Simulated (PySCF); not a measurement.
C2H9F3SSi3.
SMILES with atom numbers: `[F:1][C:2]([F:3])([F:4])[S:5][C:6]([SiH3:7])([SiH3:8])[SiH3:9]` (hydrogens: H10, H11, H12 on Si7; H13, H14, H15 on Si8; H16, H17, H18 on Si9)

Torsions of this conformer, `[F:1][C:2]([F:3])([F:4])[S:5][C:6]([SiH3:7])([SiH3:8])[SiH3:9]`: F1–C2–S5–C6 178°, C2–S5–C6–Si7 170°.

The closed-shell ground state was solved at several levels (PySCF, density fitting, gas phase, non-relativistic). Isolated species at its PBE0-D3(BJ)/def2-SVP geometry, gas phase.

```json
{"level": "wB97X-D/pcSseg-1", "basis functions": "226", "total energy (Eh)": "-1647.6091", "HOMO (eV)": "-9.34", "LUMO (eV)": "1.08", "gap (eV)": "10.42", "dipole (D)": "1.68"}
{"level": "CAM-B3LYP/def2-SVPD", "basis functions": "280", "total energy (Eh)": "-1647.0652", "HOMO (eV)": "-8.76", "LUMO (eV)": "0.41", "gap (eV)": "9.17", "dipole (D)": "1.84"}
```

Q: Estimate the row for PBE0/pcSseg-1, a basis of 226 functions; the other rows only guide the guess.

A: Total energy -1646.8462 Eh, HOMO -7.47 eV, LUMO -0.69 eV, gap 6.78 eV, dipole 1.59 D.

Q: Over all these levels, which gives the widest orbital gap and which the narrowest?

A: wB97X-D/pcSseg-1 (range-separated hybrid) has the widest, 10.42 eV, and PBE0/pcSseg-1 (global hybrid, 25 % exact exchange) the narrowest, 6.78 eV. The two share the basis. From the narrowest to the widest the HOMO moves by -1.87 eV and the LUMO by +1.77 eV.

Q: How far do the dipole and the HOMO energy spread over the levels?

A: The dipole runs from 1.59 to 1.84 D (mean 1.71 D) and the HOMO from -9.34 to -7.47 eV.

The pairwise dispersion term of wB97X-D wasn't added to the energies; at a given geometry it leaves orbitals and properties as they are.

Wall times with 18 atoms in the input: PBE0/pcSseg-1 NMR shielding, 86 s; wB97X-D/pcSseg-1 NMR shielding, 1.8 min; TDDFT CAM-B3LYP/def2-SVPD, 5.9 min. They ran on one thread of Arm Neoverse N1. The times give a sense of scale, and aren't a controlled comparison. The hosts were shared with other jobs, which can slow a run.
